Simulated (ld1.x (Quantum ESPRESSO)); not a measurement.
# Scattering properties, TM semilocal potential for einsteinium (Es)

- Element: einsteinium
- Generator: ld1.x (Quantum ESPRESSO) 7.5
- Type: norm-conserving Troullier–Martins (semilocal form)
- Functional: PBE
- Relativity: scalar-relativistic
- Frozen core: [Xe] 4f14 5d10
- Valence charge: 21
- Reference configuration: 5f11 6s2 6p6 6d0 7s2 7p0
- Partial waves: 6s (bound): rc 1.35 bohr; 6p (bound): rc 2.10 bohr; 6d (bound, empty): rc 4.15 bohr; 5f (bound): rc 1.45 bohr
- Local potential: the f channel
- Core correction: Bessel-smoothed model core inside 1.00 bohr

Occupied shells without a wave of their own: 7s. They enter only through the test configuration that unscreens the potential, and ld1.x also counts them in the model core charge.

The phase is arctan(r·u′/u) with u = r·R(r), unwrapped; energies in Ry, scanned from -6 to 5 Ry. A pole is an energy at which the radial function vanishes at the test radius. The pseudo phase is shifted by a multiple of π to meet the all-electron one at the reference energy, and phase errors are pseudo minus all-electron; the curves can meet again beyond the range given. Levels narrower than the energy grid can be missing from the lists of poles.

**Question.** For each channel, where are the poles, and over which energies does the pseudopotential scatter like the atom?

**Answer.**

```json
{"channel": "s", "radius (bohr)": "4.48", "reference energy (Ry)": "-4.27", "poles, all-electron": "0.10, 2.89", "poles, pseudo": "0.09, 2.83", "unbroken range about the reference energy with phases within 0.05 rad": "below 1.0", "phase error 1 Ry above the reference energy (rad)": "+0.000"}
{"channel": "p", "radius (bohr)": "4.48", "reference energy (Ry)": "-1.80", "poles, all-electron": "-1.79, 0.89, 4.05", "poles, pseudo": "-1.79, 0.85, 3.75", "unbroken range about the reference energy with phases within 0.05 rad": "below 0.0", "phase error 1 Ry above the reference energy (rad)": "-0.000"}
{"channel": "d", "radius (bohr)": "4.48", "reference energy (Ry)": "-0.05", "poles, all-electron": "0.18, 2.23", "poles, pseudo": "0.18, 2.35", "unbroken range about the reference energy with phases within 0.05 rad": "below 0.7", "phase error 1 Ry above the reference energy (rad)": "+0.325"}
{"channel": "f", "radius (bohr)": "4.48", "reference energy (Ry)": "-0.33", "poles, all-electron": "1.64, 4.29", "poles, pseudo": "1.65, 4.33", "unbroken range about the reference energy with phases within 0.05 rad": "below 2.6", "phase error 1 Ry above the reference energy (rad)": "+0.004"}
```

ld1.x takes every shell without a wave as core, so the model core holds the 7s electrons as well and exchange and correlation see them twice. This cancels in the reference configuration, but the file is broken for other ones, and its errors say nothing about a proper core correction.

Phases in the f channel:

| E (Ry) | all-electron | pseudo |
| --- | --- | --- |
| -6.00 | 1.482 | 1.482 |
| -5.48 | 1.478 | 1.478 |
| -4.96 | 1.474 | 1.474 |
| -4.44 | 1.468 | 1.468 |
| -3.92 | 1.462 | 1.462 |
| -3.40 | 1.455 | 1.455 |
| -2.88 | 1.446 | 1.446 |
| -2.36 | 1.434 | 1.434 |
| -1.84 | 1.419 | 1.419 |
| -1.32 | 1.397 | 1.397 |
| -0.80 | 1.362 | 1.362 |
| -0.28 | 1.335 | 1.335 |
| 0.24 | 1.133 | 1.133 |
| 0.76 | -0.308 | -0.302 |
| 1.28 | -1.431 | -1.430 |
| 1.80 | -1.614 | -1.612 |
| 2.32 | -1.788 | -1.781 |
| 2.84 | -3.394 | -3.239 |
| 3.36 | -4.538 | -4.527 |
| 3.88 | -4.662 | -4.657 |
| 4.40 | -4.724 | -4.719 |
| 4.92 | -4.781 | -4.774 |

Cost: the run behind this took 2.1 s of wall time on one thread (processor not recorded).
